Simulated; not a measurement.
Reaction (redistribution): `CBP` + `FCN[SiH2]Cl` → `CBNCF` + `P[SiH2]Cl`

Gas-phase electronic energies from the program, PBE0-D4/def2-TZVP geometries. CCSD(T)/CBS adds triple-zeta CCSD(T) − MP2 to the extrapolated MP2 energy (def2 sets, frozen cores). Each species was taken in one conformer, which may not be the lowest.

```tsv
species	HF/def2-QZVPP energy (Eh)
`CBP`	-406.82396
`FCN[SiH2]Cl`	-943.31896
`CBNCF`	-258.54906
`P[SiH2]Cl`	-1091.61940
```

Question: Work out ΔE.

Answer: ΔE = (-258.54906) + (-1091.61940) − (-406.82396) − (-943.31896) = -0.02554 Eh = -67.1 kJ/mol. CCSD(T)/CBS gives -73.2 kJ/mol.

Largest T1 diagnostic among the species: 0.015.

In def2-TZVPP, CCSD(T) changes the Hartree–Fock value by −6.3 kJ/mol (the triples alone add −0.8 kJ/mol) and MP2 changes it by −4.9 kJ/mol.

Wall-clock times of runs on species here: CCSD(T)/def2-TZVPP single point (4 runs), 20 s to 2.6 min each. They ran on 2 to 4 threads of Arm Neoverse V1 or Intel Xeon Platinum 8375C. Shared hosts; development build.
